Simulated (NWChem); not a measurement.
```
             SMILES    formula  geometry optimised at
-  ----------------  ---------  ---------------------
A      F[Si](S)(S)S    SiH3S3F          PBE0/def2-SVP
B      C=C/C(F)=C/F     C4H4F2    PBE-D3(BJ)/def2-SVP
C     C[Si](F)(F)Cl  CH3ClF2Si    PBE-D3(BJ)/def2-SVP
D  [SiH2](F)O[SiH3]    Si2H5OF          PBE0/def2-SVP
```

### Question
Rank by solvation free energy in water, lowest first, as NWChem gives it at M05-2X/def2-SVP with SMD on gas-phase geometries. Flexible species stand in one conformer each, which need not be the lowest.

### Answer
A (-3.4 kcal/mol), C (-0.8 kcal/mol), B (0.0 kcal/mol), D (1.6 kcal/mol)
